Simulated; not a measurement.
Input (CCSD(T)/aug-cc-pVDZ):

Input:
```yaml
crystal:
  periodic: [false, false, false]
  atoms:
    - {symbol: C, position_ang: [2.55642617, 0.04130018, -0.64730132]}
    - {symbol: C, position_ang: [1.13546193, 0.45725321, -0.76755704]}
    - {symbol: C, position_ang: [0.05668055, -0.18055245, 0.04378963]}
    - {symbol: C, position_ang: [0.17053696, 0.22017918, 1.52980535]}
    - {symbol: C, position_ang: [-1.33051595, 0.13869590, -0.53193345]}
    - {symbol: C, position_ang: [-2.48436442, -0.60721000, 0.13243711]}
    - {symbol: H, position_ang: [3.04991275, 0.48602525, 0.23097054]}
    - {symbol: H, position_ang: [3.14233795, 0.34297366, -1.51773699]}
    - {symbol: H, position_ang: [2.64716327, -1.04357288, -0.53321122]}
    - {symbol: H, position_ang: [0.90558156, 1.37961327, -1.29036282]}
    - {symbol: H, position_ang: [0.19873043, -1.27042574, -0.00229357]}
    - {symbol: H, position_ang: [1.16658813, 0.00200929, 1.91710144]}
    - {symbol: H, position_ang: [-0.54972898, -0.32020995, 2.14605454]}
    - {symbol: H, position_ang: [-0.01105129, 1.29104900, 1.65046120]}
    - {symbol: H, position_ang: [-1.31837314, -0.09614802, -1.59988878]}
    - {symbol: H, position_ang: [-1.49899303, 1.21880560, -0.45821248]}
    - {symbol: H, position_ang: [-2.32405443, -1.68791178, 0.09745324]}
    - {symbol: H, position_ang: [-2.60589302, -0.32394877, 1.17893700]}
    - {symbol: H, position_ang: [-3.42757156, -0.39625512, -0.37471389]}
basis:
  gaussian:
    orbitals: aug-cc-pVDZ
magnetization: {spin_polarized: true, initial_magnetization: 1}
correlation: {method: ccsd_t, electrons: outside_noble_gas}
output: {forces: true}
```

Output:

```
WARN dft: RAYON_NUM_THREADS=12 ignored (pool sized by the plan → 12); use --threads N
Functional definition: HF
integrals: 3.41 GiB planned
2519 factors; integrals over basis functions are off by at most 8.5e-4 eV
1.28 GiB of device memory are held for the factors and their scratch space
mean field: 1.97 GiB planned
mean field evaluation 1: about -6381.4193 eV, gradient 3.3e1 eV
mean field evaluation 2: about -6381.4256 eV, gradient 3.3e1 eV
mean field evaluation 4: about -6388.0886 eV, gradient 3.7e0 eV
mean field evaluation 8: about -6388.2191 eV, gradient 1.8e-1 eV
mean field evaluation 16: about -6388.2001 eV, gradient 9.6e-1 eV
mean field -6388.21975132 eV, -234.7627457702 hartree, gradient 1.5e-6 eV, S^2 0.764065; 0 other end points of the search recorded, 0 dependent functions left out
6 core orbitals not correlated
reference -6388.21975132 eV, -234.7627457702 hartree; 19, 18 occupied and 230, 231 virtual orbitals, 2519 factors
densities: 33.07 GiB planned
second order -23.86667838 eV of doubles, -0.00000000 eV of singles
coupled cluster: 23.36 GiB planned
cycle   1  -25.43168383 eV  change    -1.6e0 eV  update   1.0e-1
cycle   2  -26.10318129 eV  change   -6.7e-1 eV  update   3.0e-2
cycle   3  -26.21222187 eV  change   -1.1e-1 eV  update   1.3e-2
cycle   4  -26.21296629 eV  change   -7.4e-4 eV  update   4.4e-3
cycle   5  -26.21262093 eV  change    3.5e-4 eV  update   1.9e-3
cycle   6  -26.21261430 eV  change    6.6e-6 eV  update   6.8e-4
cycle   7  -26.21256808 eV  change    4.6e-5 eV  update   2.2e-4
cycle   8  -26.21258946 eV  change   -2.1e-5 eV  update   8.4e-5
cycle   9  -26.21257242 eV  change    1.7e-5 eV  update   3.0e-5
cycle  10  -26.21255355 eV  change    1.9e-5 eV  update   1.3e-5
cycle  11  -26.21255959 eV  change   -6.0e-6 eV  update   5.5e-6
cycle  12  -26.21256264 eV  change   -3.0e-6 eV  update   2.0e-6
perturbative correction -0.86785705 eV, -0.0318931582 hartree
the calculation of the forces begins
mean field evaluation 32: about -6388.2198 eV, gradient 1.5e-6 eV
1.28 GiB of device memory are held for the factors and their scratch space
Total energy: -6415.30017101 eV, -235.7579328380 hartree
Atom 0 at     2.556426     0.041300    -0.647301 Å, force     0.208196    -0.035983     0.095443 eV/Å
Atom 1 at     1.135462     0.457253    -0.767557 Å, force    -0.140471     0.020407    -0.178020 eV/Å
Atom 2 at     0.056681    -0.180552     0.043790 Å, force    -0.181921    -0.058631     0.172844 eV/Å
Atom 3 at     0.170537     0.220179     1.529805 Å, force    -0.047481    -0.014336    -0.162456 eV/Å
Atom 4 at    -1.330516     0.138696    -0.531933 Å, force     0.074198    -0.010263     0.075031 eV/Å
Atom 5 at    -2.484364    -0.607210     0.132437 Å, force     0.077208     0.011217     0.005888 eV/Å
Atom 6 at     3.049913     0.486025     0.230971 Å, force     0.179315     0.185229     0.349128 eV/Å
Atom 7 at     3.142338     0.342974    -1.517737 Å, force     0.235550     0.125181    -0.383085 eV/Å
Atom 8 at     2.647163    -1.043573    -0.533211 Å, force     0.014990    -0.465450     0.035510 eV/Å
Atom 9 at     0.905582     1.379613    -1.290363 Å, force    -0.111876     0.462224    -0.242780 eV/Å
Atom 10 at     0.198730    -1.270426    -0.002294 Å, force     0.063548    -0.470102    -0.027860 eV/Å
Atom 11 at     1.166588     0.002009     1.917101 Å, force     0.467593    -0.110081     0.168676 eV/Å
Atom 12 at    -0.549729    -0.320210     2.146055 Å, force    -0.321782    -0.256962     0.277967 eV/Å
Atom 13 at    -0.011051     1.291049     1.650461 Å, force    -0.082846     0.491809     0.031440 eV/Å
Atom 14 at    -1.318373    -0.096148    -1.599889 Å, force     0.008266    -0.120529    -0.476199 eV/Å
Atom 15 at    -1.498993     1.218806    -0.458212 Å, force    -0.062981     0.481505     0.044051 eV/Å
Atom 16 at    -2.324054    -1.687912     0.097453 Å, force     0.085635    -0.478369    -0.028177 eV/Å
Atom 17 at    -2.605893    -0.323949     1.178937 Å, force    -0.054646     0.142640     0.471421 eV/Å
Atom 18 at    -3.427572    -0.396255    -0.374714 Å, force    -0.410496     0.100493    -0.228823 eV/Å
Dipole moment:     0.016861    -0.004776     0.029133 e Å
```
